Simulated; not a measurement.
Consider the formal exchange of groups at the Si–N bond: `BC[SiH2]N=C=C` + `C#CS[SiH3]` → `BC[SiH2]S[SiH3]` + `C#CN=C=C`.

Isolated molecules relaxed with PBE0-D4/def2-TZVP; ΔE leaves out vibrations. CCSD(T)/CBS is the MP2 limit (def2-TZVPP, def2-QZVPP) plus CCSD(T) − MP2 in def2-TZVPP, frozen cores. DFT in def2-TZVPP. Each species was taken in one conformer, which may not be the lowest.

`BC[SiH2]N=C=C`:

```xyz
14

B     1.016    1.009    1.903
C    -0.417    0.453    1.834
Si   -0.994    0.614    0.057
N     0.281    0.044   -0.984
C     0.373   -0.836   -1.806
C     0.527   -1.775   -2.704
H     1.963    0.280    1.889
H     1.200    2.193    1.928
H    -0.524   -0.599    2.111
H    -1.150    1.063    2.376
H    -1.209    2.036   -0.297
H    -2.252   -0.154   -0.152
H     0.320   -1.569   -3.745
H     0.866   -2.758   -2.409
```

`C#CS[SiH3]`:

Cartesian coordinates in Å:
```
C 0.307 2.299 -0.273
C 0.771 1.188 -0.297
S 1.456 -0.347 -0.343
Si -0.332 -1.417 0.204
H -0.101 3.282 -0.251
H -0.788 -0.982 1.545
H -1.389 -1.179 -0.805
H 0.075 -2.844 0.220
```

`BC[SiH2]S[SiH3]`:

Z-matrix (Å, degrees):
```
C
Si 1 1.876
B 1 1.552 2 100.7
H 1 1.094 2 105.9 3 119.1
H 1 1.091 2 109.4 3 -121.7
S 2 2.155 1 108.6 3 19.5
H 2 1.486 1 112.5 3 141.5
H 2 1.483 1 111.1 3 -94.5
H 3 1.197 1 121.0 2 -101.1
H 3 1.197 1 120.4 2 80.7
Si 6 2.141 2 97.8 1 73.0
H 11 1.485 6 109.7 2 -22.2
H 11 1.484 6 110.2 2 97.7
H 11 1.482 6 108.1 2 -142.4
```

`C#CN=C=C`:

Cartesian coordinates in Å:
```
C -1.405 -0.048 2.218
C -0.631 -0.307 1.335
N 0.260 -0.702 0.435
C 0.573 -0.207 -0.636
C 0.988 0.226 -1.789
H -2.097 0.205 2.983
H 1.814 0.924 -1.845
H 0.498 -0.092 -2.700
```

| level | ΔE (eV) |
| --- | --- |
| PBE-D4 | 0.06 |
| r2SCAN-D4 | 0.17 |
| ωB97X-V | 0.26 |
| ωB97M-V | 0.26 |
| B2PLYP | 0.35 |
| r2SCAN | 0.18 |
| HF/def2-TZVPP | 0.54 |
| HF/CBS(def2) | 0.55 |

**Question.** What does CCSD(T)/CBS give? (Best estimate.)

**Answer.** Computed: +0.29 eV. The listed levels differ from it by -0.23, -0.12, -0.03, -0.03, 0.06, -0.11, 0.25, 0.26 eV.

Largest T1 diagnostic among the species: 0.015.

In def2-TZVPP, CCSD(T) changes the Hartree–Fock value by −0.24 eV (the triples alone add −0.04 eV) and MP2 changes it by −0.21 eV. The D4 term adds −0.09 eV with B3LYP and −0.05 eV with PBE0; it sums over pairs of atoms, weighted by their polarisabilities, and B3LYP, whose exchange is more repulsive, gets the larger term.

B3LYP here is the variant with VWN-RPA as its local correlation; programs differ in this.

CCSD(T)/CBS has its own doubt, a few kJ/mol and more with outer-core shells, so smaller differences from it don't rank the levels.

Wall times of runs on species here (8 to 14 atoms): PBE-D4/def2-TZVPP single point (4 runs), 1.6 to 4.3 s each; r2SCAN-D4/def2-TZVPP single point (4 runs), 2.5 to 8.5 s each; wB97X-V/def2-TZVPP single point (4 runs), 4.4 to 14 s each; wB97M-V/def2-TZVPP single point (4 runs), 6 to 21 s each; PBE0-D4/def2-TZVP relaxation (4 runs), 27 s to 1.8 min each; CCSD(T)/def2-TZVPP single point (4 runs), 39 s to 19 min each. They ran on 2 to 4 threads of Arm Neoverse V1 or Intel Xeon Platinum 8488C. The hosts were shared, and the program was a development build.
